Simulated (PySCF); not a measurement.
C2H4F2OSi, SMILES O=C([SiH3])C(F)F. Heavy atoms are numbered as in [O:1]=[C:2]([SiH3:3])[CH:4]([F:5])[F:6]. Hydrogens are named by the atom that carries them.

The structure is a stationary point at PBE-D3(BJ)/def2-SVP. One conformer was computed; it need not be the lowest.

All values below come from HF/def2-TZVP (PySCF).

ESP charges are fitted to the potential on shells at 1.4 to 2.0 van der Waals radii. Atomic charges (e), one atom of each kind:

```
atom          IAO  ESP fit  Löwdin  meta-Löwdin  Mulliken
----------  -----  -------  ------  -----------  --------
O1          -0.43    -0.45    0.09        -0.43     -0.38
C2              …     0.36   -0.35         0.20      0.14
Si3 (SiH3)      …     0.29    0.39         0.60      0.30
C4 (CH)      0.52     0.36   -0.35         0.53      0.43
F5          -0.35    -0.24    0.10        -0.34     -0.27
H on Si3        …    -0.06   -0.04        -0.11     -0.02
H on C4      0.15     0.10    0.13         0.12      0.11
```

Question: Fill in the missing entries. (Estimate from the structure and the level; the computed values follow.)

Answer: 
- C2, IAO: 0.16
- Si3 (SiH3), IAO: 0.75
- H on Si3, IAO: -0.15

Computed Mayer and Wiberg (Löwdin basis) orders of the bonds:
| bond | Mayer | Wiberg |
|---|---|---|
| O1–C2 | 1.95 | 2.70 |
| C2–Si3 | 0.89 | 0.99 |
| C2–C4 | 0.92 | 1.15 |
| C4–F5 | 0.96 | 1.65 |
| C4–F6 | 0.96 | 1.65 |
